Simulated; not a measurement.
Mo4+, 38 electrons, occupied as [Kr] 4d2.

Calculated with a radial shooting solver on a logarithmic mesh with Libxc functionals: Dirac Kohn-Sham, PW91, spin-unpolarised, spherical densities, point nucleus; open shells are shared between the two j in proportion to 2j + 1.

Energy parts (Ry):
| part | energy |
|---|---|
| total | -8093.28648 |
| kinetic | 8392.65958 |
| electron-nucleus | -19418.28927 |
| Hartree | 3178.22643 |
| exchange-correlation | -245.88321 |

Orbitals (lengths in bohr, moments of r in powers of bohr):
orbital  occ.  eigenvalue (Ry)   <1/r>      <r^4>
1s1/2       2        -1460.044   43.55  7.207e-06
2s1/2       2        -209.2909   9.913   0.001333
2p1/2       2        -192.8435   9.890  0.0008856
2p3/2       4        -185.0080   9.417  0.0009916
3s1/2       2        -38.59640   3.392    0.06873
3p1/2       2        -32.33841   3.291    0.07118
3p3/2       4        -31.04697   3.177    0.07821
3d3/2       4        -19.98289   2.989    0.08154
3d5/2       6        -19.73818   2.959    0.08407
4s1/2       2         -8.18447   1.258      2.650
4p1/2       2         -6.36180   1.148      3.798
4p3/2       4         -6.16484   1.117      4.141
4d3/2     0.8         -3.42268  0.8664      11.90
4d5/2     1.2         -3.39874  0.8600      12.20

The highest occupied level is 4d5/2 at -46.242 eV. Summed over all electrons, <r^2> = 21.73 bohr^2, which gives a Langevin (diamagnetic) susceptibility term of -17.2 x 10^-6 cm^3/mol. The density falls to 0.001 e/bohr^3 at r = 3.04 bohr.

Timing: the calculation behind this took 0.18 s on one thread of Intel Xeon Platinum 8259CL. The host was shared with other jobs, which can slow a run.
